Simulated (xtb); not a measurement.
xtb input (GFN2-xTB):

```bash
xtb mol.xyz --gfn 2 --sp --chrg 0 --uhf 1
```
mol.xyz:
```
8

I      1.84994237    -0.92488076     0.45833799
C     -0.04363539    -0.13814667     0.03057921
C     -1.21796325    -0.91520684     0.09260820
C     -2.40047859    -0.37321663    -0.18763641
Se    -2.10248432     1.45646799    -0.62578604
C     -0.27376039     1.15068118    -0.33015076
H     -3.39284776    -0.78990206    -0.19731125
H      0.44539466     1.94400455    -0.45027834
```

Output:

```
           -------------------------------------------------
          |                Calculation Setup                |
           -------------------------------------------------

           -------------------------------------------------
          |                 G F N 2 - x T B                 |
           -------------------------------------------------

        Reference                      10.1021/acs.jctc.8b01176
      * Hamiltonian:
        H0-scaling (s, p, d)           1.850000    2.230000    2.230000
        zeta-weighting                 0.500000
      * Dispersion:
        s8                             2.700000
        a1                             0.520000
        a2                             5.000000
        s9                             5.000000
      * Repulsion:
        kExp                           1.500000    1.000000
        rExp                           1.000000
      * Coulomb:
        alpha                          2.000000
        third order                    shell-resolved
        anisotropic                    true
        a3                             3.000000
        a5                             4.000000
        cn-shift                       1.200000
        cn-exp                         4.000000
        max-rad                        5.000000

          ...................................................
          :                      SETUP                      :
          :.................................................:
          :  # basis functions                  38          :
          :  # atomic orbitals                  36          :
          :  # shells                           16          :
          :  # electrons                        31          :
          :  max. iterations                   250          :
          :  Hamiltonian                  GFN2-xTB          :
          :  restarted?                      false          :
          :  GBSA solvation                  false          :
          :  PC potential                    false          :
          :  electronic temp.          300.0000000     K    :
          :  accuracy                    1.0000000          :
          :  -> integral cutoff          0.2500000E+02      :
          :  -> integral neglect         0.1000000E-07      :
          :  -> SCF convergence          0.1000000E-05 Eh   :
          :  -> wf. convergence          0.1000000E-03 e    :
          :  Broyden damping             0.4000000          :
          :  net charge                          0          :
          :  unpaired electrons                  1          :
          ...................................................

 iter      E             dE          RMSdq      gap      omega  full diag
   1    -16.6030134 -0.166030E+02  0.826E+00    2.59       0.0  T
   2    -16.6113118 -0.829838E-02  0.510E+00    2.42       1.0  T
   3    -16.6025358  0.877607E-02  0.211E+00    2.63       1.0  T
   4    -16.6135711 -0.110354E-01  0.590E-01    2.53       1.0  T
   5    -16.6133718  0.199302E-03  0.470E-01    2.47       1.0  T
   6    -16.6136406 -0.268834E-03  0.253E-01    2.54       1.0  T
   7    -16.6138381 -0.197506E-03  0.148E-01    2.50       1.0  T
   8    -16.6138499 -0.117697E-04  0.567E-02    2.50       1.0  T
   9    -16.6138579 -0.798356E-05  0.286E-02    2.49       1.2  T
  10    -16.6138587 -0.793185E-06  0.163E-02    2.49       2.2  T
  11    -16.6138592 -0.498402E-06  0.724E-03    2.49       4.9  T
  12    -16.6138592 -0.276082E-07  0.198E-03    2.49      17.8  T
  13    -16.6138592 -0.382501E-08  0.441E-04    2.49      80.2  T
  14    -16.6138592 -0.100609E-09  0.183E-04    2.49     192.7  T

   *** convergence criteria satisfied after 14 iterations ***

         #    Occupation            Energy/Eh            Energy/eV
      -------------------------------------------------------------
         1        2.0000           -0.7751630             -21.0933
       ...           ...                  ...                  ...
        10        2.0000           -0.4850417             -13.1987
        11        2.0000           -0.4651309             -12.6569
        12        2.0000           -0.4353007             -11.8451
        13        2.0000           -0.4152791             -11.3003
        14        2.0000           -0.4152501             -11.2995
        15        2.0000           -0.3982086             -10.8358
        16        1.0000           -0.3676875             -10.0053 (HOMO)
        17                         -0.2760498              -7.5117 (LUMO)
        18                         -0.2513315              -6.8391
        19                         -0.2028898              -5.5209
        20                         -0.1924370              -5.2365
        21                         -0.1343056              -3.6546
       ...                                ...                  ...
        36                          0.7338106              19.9680
      -------------------------------------------------------------
                  HL-Gap            0.0916377 Eh            2.4936 eV
             Fermi-level           -0.3524083 Eh           -9.5895 eV

 SCC (total)                   0 d,  0 h,  0 min,  0.008 sec
 SCC setup                      ...        0 min,  0.000 sec (  1.385%)
 Dispersion                     ...        0 min,  0.000 sec (  0.552%)
 classical contributions        ...        0 min,  0.000 sec (  0.179%)
 integral evaluation            ...        0 min,  0.001 sec ( 15.748%)
 iterations                     ...        0 min,  0.004 sec ( 53.249%)
 molecular gradient             ...        0 min,  0.002 sec ( 27.235%)
 printout                       ...        0 min,  0.000 sec (  1.524%)

         :::::::::::::::::::::::::::::::::::::::::::::::::::::
         ::                     SUMMARY                     ::
         :::::::::::::::::::::::::::::::::::::::::::::::::::::
         :: total energy             -16.432107046829 Eh    ::
         :: gradient norm              0.023590720068 Eh/a0 ::
         :: HOMO-LUMO gap              2.493588541639 eV    ::
         ::.................................................::
         :: SCC energy               -16.613856473843 Eh    ::
         :: -> isotropic ES            0.002271099241 Eh    ::
         :: -> anisotropic ES          0.000164997792 Eh    ::
         :: -> anisotropic XC          0.006646342167 Eh    ::
         :: -> dispersion             -0.008476296166 Eh    ::
         :: repulsion energy           0.181749427014 Eh    ::
         :: add. restraining           0.000000000000 Eh    ::
         :: total charge               0.000000000000 e     ::
         :::::::::::::::::::::::::::::::::::::::::::::::::::::

           -------------------------------------------------
          |                Property Printout                |
           -------------------------------------------------

    * Orbital Energies and Occupations

         #    Occupation            Energy/Eh            Energy/eV
      -------------------------------------------------------------
         1        2.0000           -0.7751630             -21.0933
       ...           ...                  ...                  ...
         4        2.0000           -0.6324985             -17.2112
         5        2.0000           -0.5920653             -16.1109
         6        2.0000           -0.5539167             -15.0728
         7        2.0000           -0.5321651             -14.4810
         8        2.0000           -0.5030062             -13.6875
         9        2.0000           -0.4978372             -13.5468
        10        2.0000           -0.4850417             -13.1987
        11        2.0000           -0.4651309             -12.6569
        12        2.0000           -0.4353007             -11.8451
        13        2.0000           -0.4152791             -11.3003
        14        2.0000           -0.4152501             -11.2995
        15        2.0000           -0.3982086             -10.8358
        16        1.0000           -0.3676875             -10.0053 (HOMO)
        17                         -0.2760498              -7.5117 (LUMO)
        18                         -0.2513315              -6.8391
        19                         -0.2028898              -5.5209
        20                         -0.1924370              -5.2365
        21                         -0.1343056              -3.6546
        22                          0.0155296               0.4226
        23                          0.0166536               0.4532
        24                          0.0312556               0.8505
        25                          0.0402794               1.0961
        26                          0.0543113               1.4779
        27                          0.0653824               1.7791
       ...                                ...                  ...
        36                          0.7338106              19.9680
      -------------------------------------------------------------
                  HL-Gap            0.0916377 Eh            2.4936 eV
             Fermi-level           -0.3524083 Eh           -9.5895 eV

     #   Z          covCN         q      C6AA      α(0)
     1  53 I        1.170    -0.105   379.734    33.639
     2   6 C        3.112     0.064    26.429     8.422
     3   6 C        2.344    -0.050    30.467     8.976
     4   6 C        2.902    -0.030    28.747     8.791
     5  34 Se       2.353     0.018   235.148    26.720
     6   6 C        3.042    -0.044    29.053     8.841
     7   1 H        0.926     0.078     2.000     2.212
     8   1 H        0.926     0.070     2.081     2.256

 Mol. C6AA /au·bohr⁶  :       3485.591708
 Mol. C8AA /au·bohr⁸  :     194366.331540
 Mol. α(0) /au        :         99.856017

Wiberg/Mayer (AO) data.
largest (>0.10) Wiberg bond orders for each atom

 ---------------------------------------------------------------------------
     #   Z sym  total        # sym  WBO       # sym  WBO       # sym  WBO
 ---------------------------------------------------------------------------
     1  53 I    1.123 --     2 C    0.972
     2   6 C    3.954 --     6 C    1.600     3 C    1.250     1 I    0.972
                             5 Se   0.106
     3   6 C    3.381 --     4 C    1.790     2 C    1.250     5 Se   0.255
     4   6 C    3.949 --     3 C    1.790     5 Se   1.053     7 H    0.949
                             6 C    0.121
     5  34 Se   2.713 --     6 C    1.197     4 C    1.053     3 C    0.255
                             2 C    0.106
     6   6 C    3.957 --     2 C    1.600     5 Se   1.197     8 H    0.951
                             4 C    0.121
     7   1 H    0.994 --     4 C    0.949
     8   1 H    0.995 --     6 C    0.951
 ---------------------------------------------------------------------------

Topologies differ in total number of bonds
Writing topology from bond orders to xtbtopo.mol

molecular dipole:
                 x           y           z       tot (Debye)
 q only:       -0.610       0.370      -0.168
   full:       -0.947       0.508      -0.244       2.801
molecular quadrupole (traceless):
                xx          xy          yy          xz          yz          zz
 q only:        1.076       1.757      -0.102      -0.215      -0.012      -0.974
  q+dip:       -0.492       5.856       0.689      -1.589       0.549      -0.198
   full:       -0.205       4.857       0.303      -1.304       0.548      -0.098

           -------------------------------------------------
          | TOTAL ENERGY              -16.432107046829 Eh   |
          | GRADIENT NORM               0.023590720068 Eh/α |
          | HOMO-LUMO GAP               2.493588541639 eV   |
           -------------------------------------------------

------------------------------------------------------------------------
Note: The following floating-point exceptions are signalling: IEEE_UNDERFLOW_FLAG IEEE_DENORMAL
normal termination of xtb
------------------------------------------------------------------------
 total:
 SCF:
```
